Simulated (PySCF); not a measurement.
Computed properties of AsH5, SMILES [AsH5]

AsH5, SMILES [AsH5]. Coordinates come from a PBE0-D3(BJ)/def2-TZVP optimisation. Other conformers were not sampled. All values are computed for the isolated molecule unless a solvent is named; none is compared with measurement here.

**Structure.** The optimised structure has D3h symmetry. All 12 harmonic modes at PBE0-D3(BJ)/def2-TZVP (PySCF) are real, so it is a minimum.

**Vibrations.** The strongest infrared lines (harmonic, unscaled, degenerate partners summed) lie at 1757 cm⁻¹ (897 km/mol, H 98 %), 1044 cm⁻¹ (344 km/mol, H 96 %), 1030 cm⁻¹ (284 km/mol, H 95 %). The softest mode is at 487 cm⁻¹ and the zero-point energy is 23.6 kcal/mol.

**Electronic structure.** PBE0/def2-TZVPD (PySCF) places the frontier levels at -6.03 and -0.72 eV, a gap of 5.31 eV, and gives a dipole moment of 0.00 D and a mean polarisability of 41.8 bohr³. PBE/def2-TZVPD (PySCF) at the same geometry gives -4.99 and -1.50 eV, so its gap is 1.82 eV narrower. An orbital gap is neither the optical nor the fundamental gap.

**Excitations.** TDA-M06-2X/def2-TZVPD (PySCF) has S1 at 4.49 eV (276 nm, f = 0.000, dark); the most intense of the 10 singlets computed lies at 7.43 eV (f = 0.49). Strengths of degenerate partners are summed. T1 (TDA) is at 3.86 eV, 0.63 eV under S1. TDA-PBE/def2-TZVPD (PySCF) puts S1 at 3.97 eV. No vertical singlet excitation falls in the visible range (under 3.1 eV).

**NMR.** GIAO shifts at PBE0/pcSseg-2 (PySCF) (non-relativistic, atoms alike by connectivity averaged): ¹H at 7.9 ppm against TMS.
